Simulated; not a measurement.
Reactions of CH₆O₂Sn, SMILES `O[CH2][SnH2][OH]`.

Computed with an electronic-structure code on PBE0-D4/def2-TZVP structures; ΔE is electronic, products minus reactants. CCSD(T)/CBS adds triple-zeta CCSD(T) − MP2 to the extrapolated MP2 energy (def2 sets, frozen cores). This one scheme is used for every species. DFT in def2-TZVPP. Open shells (•) are unrestricted, without spin–orbit coupling. def2 core potentials past Kr. For Sn outer-core shells are correlated without core-valence functions, which leaves a few kJ/mol of doubt a bond. One conformer a species, not always the lowest.

```tsv
reaction	CCSD(T)/CBS(def2) (kJ/mol)
`O[CH2][SnH2][OH]` + H₂S → `O[CH2][SnH2][SH]` + H₂O	-52
`O[CH2][SnH2][OH]` + HCl → `O[CH2][SnH2][Cl]` + H₂O	?
`O[CH2][SnH2][OH]` + `[SiH3]N[SiH2]Cl` → `[OH][SnH2][NH][SiH3]` + `OC[SiH2]Cl`	36
`O[CH2][SnH2][OH]` → `[CH2]` (triplet) + `[OH][SnH2][OH]`	319
`O[CH2][SnH2][OH]` → `[CH2]O`• + `[OH][SnH2]`•	269
`O[CH2][SnH2][OH]` + H–F → `[OH][SnH2][F]` + CH₃OH	-91
`O[CH2][SnH2][OH]` + H₂ → `O[CH2][SnH3]` + H₂O	?
`O[CH2][SnH2][OH]` + H₂ → `[OH][SnH3]` + CH₃OH	-41
`O[CH2][SnH2][OH]` + H₂O → `[OH][SnH2][OH]` + CH₃OH	-56
`O[CH2][SnH2][OH]` + `NBCl` → `OCNBCl` + `[OH][SnH3]`	?
```

(1) Fill in the missing values. (Best estimate.)

Largest T1 diagnostic: 0.017, for `[OH][SnH2]`•.

Results:

(1) The calculation gave: `O[CH2][SnH2][OH]` + HCl → `O[CH2][SnH2][Cl]` + H₂O: -77.3 kJ/mol; `O[CH2][SnH2][OH]` + H₂ → `O[CH2][SnH3]` + H₂O: +5.3 kJ/mol; `O[CH2][SnH2][OH]` + `NBCl` → `OCNBCl` + `[OH][SnH3]`: +23.5 kJ/mol.

Wall-clock times of runs on species here (2 to 11 atoms): PBE0-D4/def2-TZVPP single point (21 runs), 0.05 to 4 s each; PBE0-D4/def2-TZVP vibrational analysis (16 runs), 0.15 s to 2.5 min each. They ran on 2 to 4 threads of various AMD EPYC, Arm Neoverse and Intel Xeon processors (where recorded). Some hosts were shared, so the times are rough. The program was a development build.
